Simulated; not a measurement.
Results of a calculation; reference values are marked as such.
Exchange energies: the exact (Fock) value of the Kohn-Sham orbitals and density-functional approximations, as 100 (|E| - |E exact|)/|E exact|, negative where the magnitude is too small. Species: Zr4+ [Kr]; P3+ [Ne] 3s2; P [Ne] 3s2 3p3; Rb4+ [Ar] 3d10 4s2 4p3. Code: a radial shooting solver on a logarithmic mesh with Libxc functionals. Model: non-relativistic Kohn-Sham, exchange-only PBE, spin-polarised, spherical densities, point nucleus. Every spin shell is full or empty, so the densities are truly spherical. Functionals are evaluated on that one density, not self-consistently.

functional           Zr4+       P3+         P      Rb4+
exact (hartree)  -109.411  -21.6133  -22.5812  -96.4628
LDA                 -5.39     -8.25     -8.07     -5.51
PBEsol              -2.49     -3.55     -3.51     -2.51
PW91                -0.03     -0.07     -0.09     +0.02
OPTX                +0.95     +0.03     +0.04     +0.94
WC                  -0.98     -1.61     -1.60     -0.96
AM05                -4.96     -7.15     -7.04     -5.05
B86b                0.00     +0.17     +0.12     +0.07
r2SCAN              -0.06     +0.01     +0.05     -0.03
MS2                 -0.49     +0.19     +0.15     -0.43

Run times: 4 timed runs behind this took 0.09 to 0.14 s of wall time each, on one thread (processor not recorded).
